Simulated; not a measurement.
Born–Oppenheimer molecular dynamics of C2H6O2Zn (11 atoms, charge 0, multiplicity 1). It starts at the highest image of a converged band. Of that band: Neighbouring images differ by up to 3.2 eV, so the band resolves the path poorly. A vibrational analysis at the climbing image gives one clearly imaginary mode, 891i cm⁻¹: a first-order saddle point.

Method: RKS BLYP-D4/def2-SVP.

```json
{
 "ensemble": "NVE (velocity Verlet)",
 "time step": "0.5 fs",
 "steps asked": "200",
 "starting velocities drawn for": "300 K",
 "seed": "4862"
}
```

First frame:

```xyz
11
Properties=species:S:1:pos:R:3
C -0.567 -0.857 2.561
O 0.033 0.109 1.711
Zn 0.345 -0.151 -0.034
O 0.750 -0.102 -1.837
C 0.451 1.233 -2.873
H -0.593 -0.440 3.594
H -1.621 -1.101 2.283
H -0.004 -1.820 2.614
H -0.291 0.804 -3.581
H 1.595 0.364 -2.205
H -0.097 1.961 -2.232
```

How far do the bonds stretch over the last three quarters of this one trajectory? (Pairs bonded in most of those frames.)


| bond | mean (Å) | spread (Å) | shortest | longest |
| --- | --- | --- | --- | --- |
| C1–O2 | 1.412 | 0.023 | 1.37 | 1.45 |
| C1–H6 | 1.121 | 0.041 | 1.06 | 1.18 |
| C1–H7 | 1.119 | 0.005 | 1.11 | 1.13 |
| C1–H8 | 1.119 | 0.011 | 1.10 | 1.14 |
| O2–Zn3 | 1.790 | 0.055 | 1.70 | 1.87 |
| Zn3–O4 | 1.828 | 0.062 | 1.73 | 1.96 |
| O4–C5 | 1.534 | 0.192 | 1.24 | 1.83 |
| C5–H9 | 1.124 | 0.041 | 1.04 | 1.20 |
| C5–H11 | 1.141 | 0.058 | 1.04 | 1.29 |

Mean temperature of the second half: 1501 K. The conserved energy stayed within 1.9 meV per atom of its start (net change -1.6 meV per atom), so the integration is sound. The kinetic energy rose, since the run started high on the potential surface and went downhill. A run of 0.1 ps of so small a system gives no equilibrium averages. The orbitals stay closed-shell, which can raise the energy where a bond breaks towards radicals; this wasn't checked here.

Time of the run: 7.5 min on 2 threads of Intel(R) Xeon(R) Platinum 8488C (Sapphire Rapids), on a shared host, peak memory 0.19 GiB.
